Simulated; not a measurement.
NiH2(CNMe)2 (C₄H₈N₂Ni). The state is a singlet with charge 0. Geometry PBE0-D4/def2-SVP.

```xyz
15

C    -0.511   -0.888    1.246
C     0.806   -2.725    2.486
C    -0.503    1.178   -0.983
C     0.826    2.263   -2.908
N     0.106   -1.726    1.802
N     0.120    1.663   -1.859
Ni   -1.374    0.390    0.355
H    -2.775    1.095    0.384
H    -2.777    0.474    1.051
H     0.180   -3.178    3.273
H     1.709   -2.310    2.961
H     1.121   -3.523    1.794
H     0.202    3.009   -3.428
H     1.145    1.507   -3.644
H     1.726    2.772   -2.528
```

The restricted singlet is unstable towards broken spin symmetry in Hartree–Fock (as tested in another run); at HF/STO-3G, PBE-D4/def2-SVP, BLYP-D4/def2-TZVP, PBE0-D4/def2-TZVP and others this wasn't settled. In the singlet, H8 and H9 lie 0.91 Å apart (atoms count from 1), so these atoms are partly bonded to each other. No other spin state of charge 0 was run. Another isomer (singlet) lies 0.59 eV lower at PBE0-D4/def2-TZVP; other spin states weren't run for this one.

**Question.** Estimate the orbital energies around the gap (eV) with HF/STO-3G, PBE-D4/def2-SVP, BLYP-D4/def2-TZVP, PBE0-D4/def2-TZVP, CAM-B3LYP-D4/def2-TZVP.

**Answer.** 
```json
{"orbital": "HOMO−13", "HF/STO-3G": "-16.59", "PBE-D4/def2-SVP": "-11.24", "BLYP-D4/def2-TZVP": "-11.25", "PBE0-D4/def2-TZVP": "-13.08", "CAM-B3LYP-D4/def2-TZVP": "-14.64"}
{"orbital": "HOMO−12", "HF/STO-3G": "-16.59", "PBE-D4/def2-SVP": "-11.23", "BLYP-D4/def2-TZVP": "-11.24", "PBE0-D4/def2-TZVP": "-13.06", "CAM-B3LYP-D4/def2-TZVP": "-14.63"}
{"orbital": "HOMO−11", "HF/STO-3G": "-16.55", "PBE-D4/def2-SVP": "-11.13", "BLYP-D4/def2-TZVP": "-11.16", "PBE0-D4/def2-TZVP": "-12.81", "CAM-B3LYP-D4/def2-TZVP": "-14.37"}
{"orbital": "HOMO−10", "HF/STO-3G": "-15.87", "PBE-D4/def2-SVP": "-9.38", "BLYP-D4/def2-TZVP": "-9.49", "PBE0-D4/def2-TZVP": "-11.21", "CAM-B3LYP-D4/def2-TZVP": "-12.71"}
{"orbital": "HOMO−9", "HF/STO-3G": "-14.83", "PBE-D4/def2-SVP": "-8.83", "BLYP-D4/def2-TZVP": "-8.98", "PBE0-D4/def2-TZVP": "-10.74", "CAM-B3LYP-D4/def2-TZVP": "-12.26"}
{"orbital": "HOMO−8", "HF/STO-3G": "-12.55", "PBE-D4/def2-SVP": "-7.96", "BLYP-D4/def2-TZVP": "-7.99", "PBE0-D4/def2-TZVP": "-9.61", "CAM-B3LYP-D4/def2-TZVP": "-11.10"}
{"orbital": "HOMO−7", "HF/STO-3G": "-12.18", "PBE-D4/def2-SVP": "-7.86", "BLYP-D4/def2-TZVP": "-7.89", "PBE0-D4/def2-TZVP": "-9.48", "CAM-B3LYP-D4/def2-TZVP": "-10.95"}
{"orbital": "HOMO−6", "HF/STO-3G": "-12.05", "PBE-D4/def2-SVP": "-7.86", "BLYP-D4/def2-TZVP": "-7.88", "PBE0-D4/def2-TZVP": "-9.47", "CAM-B3LYP-D4/def2-TZVP": "-10.92"}
{"orbital": "HOMO−5", "HF/STO-3G": "-12.01", "PBE-D4/def2-SVP": "-7.74", "BLYP-D4/def2-TZVP": "-7.77", "PBE0-D4/def2-TZVP": "-9.36", "CAM-B3LYP-D4/def2-TZVP": "-10.82"}
{"orbital": "HOMO−4", "HF/STO-3G": "-11.41", "PBE-D4/def2-SVP": "-4.29", "BLYP-D4/def2-TZVP": "-4.36", "PBE0-D4/def2-TZVP": "-5.89", "CAM-B3LYP-D4/def2-TZVP": "-7.25"}
{"orbital": "HOMO−3", "HF/STO-3G": "-10.53", "PBE-D4/def2-SVP": "-4.13", "BLYP-D4/def2-TZVP": "-4.34", "PBE0-D4/def2-TZVP": "-5.82", "CAM-B3LYP-D4/def2-TZVP": "-7.15"}
{"orbital": "HOMO−2", "HF/STO-3G": "-9.60", "PBE-D4/def2-SVP": "-4.12", "BLYP-D4/def2-TZVP": "-4.23", "PBE0-D4/def2-TZVP": "-5.49", "CAM-B3LYP-D4/def2-TZVP": "-6.81"}
{"orbital": "HOMO−1", "HF/STO-3G": "-4.88", "PBE-D4/def2-SVP": "-3.90", "BLYP-D4/def2-TZVP": "-4.21", "PBE0-D4/def2-TZVP": "-5.47", "CAM-B3LYP-D4/def2-TZVP": "-6.79"}
{"orbital": "HOMO", "HF/STO-3G": "-2.56", "PBE-D4/def2-SVP": "-3.59", "BLYP-D4/def2-TZVP": "-3.83", "PBE0-D4/def2-TZVP": "-5.41", "CAM-B3LYP-D4/def2-TZVP": "-6.72"}
{"orbital": "LUMO", "HF/STO-3G": "7.04", "PBE-D4/def2-SVP": "-0.96", "BLYP-D4/def2-TZVP": "-1.17", "PBE0-D4/def2-TZVP": "-0.36", "CAM-B3LYP-D4/def2-TZVP": "0.70"}
{"orbital": "LUMO+1", "HF/STO-3G": "7.25", "PBE-D4/def2-SVP": "0.16", "BLYP-D4/def2-TZVP": "0.03", "PBE0-D4/def2-TZVP": "0.94", "CAM-B3LYP-D4/def2-TZVP": "1.74"}
{"orbital": "LUMO+2", "HF/STO-3G": "8.72", "PBE-D4/def2-SVP": "0.45", "BLYP-D4/def2-TZVP": "0.29", "PBE0-D4/def2-TZVP": "1.07", "CAM-B3LYP-D4/def2-TZVP": "1.98"}
{"orbital": "LUMO+3", "HF/STO-3G": "10.51", "PBE-D4/def2-SVP": "0.46", "BLYP-D4/def2-TZVP": "0.29", "PBE0-D4/def2-TZVP": "1.21", "CAM-B3LYP-D4/def2-TZVP": "2.06"}
{"orbital": "LUMO+4", "HF/STO-3G": "10.83", "PBE-D4/def2-SVP": "0.82", "BLYP-D4/def2-TZVP": "0.34", "PBE0-D4/def2-TZVP": "1.32", "CAM-B3LYP-D4/def2-TZVP": "2.43"}
{"orbital": "LUMO+5", "HF/STO-3G": "11.72", "PBE-D4/def2-SVP": "1.16", "BLYP-D4/def2-TZVP": "0.46", "PBE0-D4/def2-TZVP": "1.36", "CAM-B3LYP-D4/def2-TZVP": "2.48"}
```

Timing: 5 timed runs behind this (inputs of 15 atoms) took 0.6 to 9 s of wall time each (median 4 s), on 4 threads of Arm Neoverse V1. Among them: PBE-D4/def2-SVP single point, 2.1 s; BLYP-D4/def2-TZVP single point, 4 s; CAM-B3LYP-D4/def2-TZVP single point, 8 s; PBE0-D4/def2-TZVP single point, 9 s. Launch command: `dft run in.yaml --threads 4 --pin off --events-out ev --progress --plain --max-ram 4787MiB`. Each time covers all that its run computed. The hosts were shared, and the program was a development build.
